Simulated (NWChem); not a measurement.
C₂H₅BClN; SMILES of its parts ClB.N#CC

```xyz
10

B      1.0701     1.0043     0.0072
H      1.7941     1.0559    -0.9710
H      1.6670     1.0989     1.0647
Cl    -0.3871     2.1408    -0.1078
C     -0.5461    -2.8159    -0.0001
C      0.0357    -1.4926    -0.0034
N      0.4906    -0.4372     0.0022
H     -1.6301    -2.7389    -0.1699
H     -0.3678    -3.3023     0.9699
H     -0.1002    -3.4255    -0.7992
```
Atoms are numbered in this order, from 1.

All runs use the structure optimised with PBE0/def2-SVP.

 Unshifted, non-relativistic core excitations; the lowest 4 roots alone, so stronger bands may lie above.

Task: List the first N K-edge excitations from PBE/6-311G** (spherical d), restricted-window TDA (NWChem).

Result: 
```tsv
state	energy (eV)	dipole oscillator strength	leading excitation (squared amplitude)
S1	381.0	0.0292	1s of atom 7 or its equivalents → LUMO (1.00)
S2	381.2	0.0324	1s of atom 7 or its equivalents → LUMO+1 (1.00)
S3	382.3	0.0008	1s of atom 7 or its equivalents → LUMO+2 (1.00)
S4	384.2	0.0017	1s of atom 7 or its equivalents → LUMO+3 (0.81)
```
